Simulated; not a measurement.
All-electron atom: Pa II in [Rn] 5f2 7s2. Calculated with a radial shooting solver on a logarithmic mesh with Libxc functionals: scalar-relativistic Kohn-Sham, BLYP, spin-polarised, spherical densities, point nucleus; open shells are filled with parallel spins first (spin-orbit coupling, left out, can overturn this in heavy ions).

Normalised radial functions P(r) = r R(r), r in bohr:

```
   r/bohr * 6p up, o 7s down, + 5f down (the largest magnitude, 0.86, reaches the edge; | marks zero, & curves that meet)
 0.002288                             &o
  0.00315                             &o
 0.004338                             +&
 0.005927                             +&
 0.008162                             +o*
  0.01115                             +o*
  0.01536                             &  *
  0.02115                            o+   *
  0.02889                           o +    *
  0.03978                           o +   *
  0.05435                            o|&
  0.07485                          *  |o+
   0.1031                      *      |  o +
   0.1408                        *    | o     +
   0.1939                           o |   *       +
   0.2671                         o   |         * +
   0.3648                             o   *  +
   0.5024                  *     +    |     o
   0.6864            +   *            |  o
   0.9453    +                  o     |  *
    1.302   +                o        |                     *
    1.778         +                   o                          *
    2.449                +            |            o    *
    3.373                      +      |      *           o
    4.608                          +  | *            o
    6.345                            +*     o
    8.669                             & o
    11.94                             &
```

6p up: eigenvalue -29.697 eV, 4 radial nodes at r = 0.0604, 0.172, 0.397, 0.906 bohr, <r> = 1.85 bohr, 90 % of the charge inside 2.66 bohr. 7s down: eigenvalue -9.536 eV, 6 radial nodes at r = 0.0157, 0.0643, 0.165, 0.362, 0.774, 1.79 bohr, <r> = 3.78 bohr, 90 % of the charge inside 5.42 bohr. 5f down (empty): eigenvalue -8.700 eV, 1 radial node at r = 0.449 bohr, <r> = 1.58 bohr, 90 % of the charge inside 2.60 bohr.

The run behind this took 0.4 s of wall time on one thread (processor not recorded).
